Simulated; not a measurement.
The input (input.yaml):

```yaml
crystal:
  periodic: [false, false, false]
  atoms:
    - { symbol: Ga, position_ang: [0.0, 0.0, 0.0] }
    - { symbol: O, position_ang: [0.0, 0.0, 2.14] }
    - { symbol: H, position_ang: [-0.9095, -0.2814, 2.4771] }
    - { symbol: H, position_ang: [1.3596, 0.0, -0.785] }
    - { symbol: H, position_ang: [-1.3596, 0.0, -0.785] }
    - { symbol: S, position_ang: [0.1152, 2.4362, 0.8104] }
    - { symbol: H, position_ang: [0.6677, 2.4753, 2.0961] }
    - { symbol: H, position_ang: [0.0598, 1.2648, 1.9608] }
basis:
  gaussian: { orbitals: def2-SVP }
hamiltonian:
  xc: hf
relax:
  f_tol: 0.15
  max_steps: 25
  restrain:
    - { distance: [0, 5], at: 2.27, k: 30.0 }
    - { distance: [7, 1], at: 1.01, k: 30.0 }
    - { distance: [0, 1], at: 2.99, k: 30.0 }
    - { distance: [7, 5], at: 2.6, k: 30.0 }
```

Run as:

```bash
$ dft run input.yaml --threads 1 --pin off --max-ram 2048MiB --backend cpu --events-out ev --progress --plain --runs-dir out
```

Hardware: 1 thread of Arm Neoverse V1, on a shared host.

Task: Roughly how long does this run take, and how much memory?

Result: 28 s, with a peak of 0.18 GiB, for 14 ionic steps.
